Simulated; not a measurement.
Reactions of `PO[AsH2]`.

Computed with an electronic-structure code on PBE0-D4/def2-TZVP structures; ΔE is electronic, products minus reactants. CCSD(T)/CBS is the MP2 limit (def2-TZVPP, def2-QZVPP) plus CCSD(T) − MP2 in def2-TZVPP, frozen cores. This one scheme is used for every species. For As, Ga, Se outer-core shells are correlated without core-valence functions, which leaves a few kJ/mol of doubt a bond. Scalar relativity is left out up to krypton. One conformer a species, not always the lowest.

Q: Order these by ΔE at CCSD(T)/CBS, lowest first. (Estimate.)
A. `PO[AsH2]` + H₂Se → `P[SeH]` + `O[AsH2]`
B. `PO[AsH2]` + `NCS` → `NCSP` + `O[AsH2]`
C. `PO[AsH2]` + `CSB(F)F` → `CS[AsH2]` + `FB(F)OP`
D. `PO[AsH2]` + `C[SiH2][GaH2]` → `[GaH2][AsH2]` + `C[SiH2]OP`
E. `PO[AsH2]` + `CN1C[SiH2]1` → `PN1C[SiH2]1` + `CO[AsH2]`
F. `PO[AsH2]` + silanol → `[SiH3]OP` + `O[AsH2]`
G. `PO[AsH2]` + `N[SiH2][SiH3]` → `N[SiH2]P` + `[SiH3]O[AsH2]`

A: D (-44.5 kcal/mol), G (-31.3 kcal/mol), C (-24.8 kcal/mol), B (-10.1 kcal/mol), A (-7.7 kcal/mol), F (-0.4 kcal/mol), E (+1.7 kcal/mol).

Largest T1 diagnostic: 0.013, for `FB(F)OP`.

Wall times of runs on species here: PBE0-D4/def2-TZVP vibrational analysis (18 runs), 4.5 s to 3.3 min each. They ran on 2 threads of various AMD EPYC, Arm Neoverse and Intel Xeon processors (where recorded), plus one NVIDIA H100 GPU for one of the runs. Some shared hosts and GPUs; development build.
